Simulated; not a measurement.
Total energies of trans-NiCl2(NCMe)2 (C4H6Cl2N2Ni) from the program at r2SCAN-D4/def2-TZVP, gas phase (1 Eh = 27.2114 eV = 2625.5 kJ/mol). The reference geometry is relaxed at B3LYP-D4/def2-SVP.

```xyz
15

Ni    0.000   -0.004    0.001
Cl    1.753    1.320   -0.002
N     0.206   -0.277   -1.812
C     0.336   -0.447   -2.944
C     0.502   -0.662   -4.371
H    -0.148    0.028   -4.930
H     0.230   -1.696   -4.630
H     1.548   -0.479   -4.660
Cl   -1.752   -1.328    0.003
N    -0.205    0.271    1.813
C    -0.336    0.445    2.944
C    -0.502    0.666    4.370
H     0.025   -0.119    4.934
H    -1.570    0.637    4.634
H    -0.086    1.646    4.651
```

```json
{"state": "charge 0 singlet", "geometry": "reference", "energy (Eh)": "-2694.29444"}
{"state": "charge 1 doublet", "geometry": "reference", "energy (Eh)": "-2694.01437"}
{"state": "charge 0 triplet", "geometry": "relaxed at B3LYP-D4/def2-SVP", "energy (Eh)": "-2694.28617"}
{"state": "free Ni atom (triplet)", "geometry": "–", "energy (Eh)": "-1508.25535"}
{"state": "free Cl atom (doublet)", "geometry": "–", "energy (Eh)": "-460.11688"}
{"state": "free N atom (quartet)", "geometry": "–", "energy (Eh)": "-54.58101"}
{"state": "free C atom (triplet)", "geometry": "–", "energy (Eh)": "-37.83292"}
{"state": "free H atom (doublet)", "geometry": "–", "energy (Eh)": "-0.49993"}
```

Work out the vertical ionisation energy to the doublet.

E(charge 1 doublet) − E(charge 0 singlet) = -2694.01437 − (-2694.29444) = 0.28007 Eh = 7.62 eV. For comparison, −ε of the highest occupied level is 4.95 eV at this level, 2.67 eV less.

Which of the charge 0 states is lowest, and how far above it are the others?

The singlet. triplet: -2694.28617 − (-2694.29444) = 0.00827 Eh = 21.7 kJ/mol.

What is the binding energy per atom against free atoms?

Atoms: 1 × (-1508.25535) + 2 × (-460.11688) + 2 × (-54.58101) + 4 × (-37.83292) + 6 × (-0.49993) = -2691.98239 Eh. Binding: -2691.98239 − (-2694.29444) = 2.31205 Eh = 62.91 eV, or 4.19 eV for each of 15 atoms (no zero-point energy, no counterpoise term).

Timing: 3 timed runs behind this (r2SCAN-D4/def2-TZVP single point; inputs of 15 atoms) took 8 to 34 s of wall time each, on 4 threads of Intel Xeon 6975P-C. Launch command: `dft run in.yaml --threads 4 --pin off --events-out ev --progress --plain --max-ram 8704MiB`. The hosts were shared, and the program was a development build.
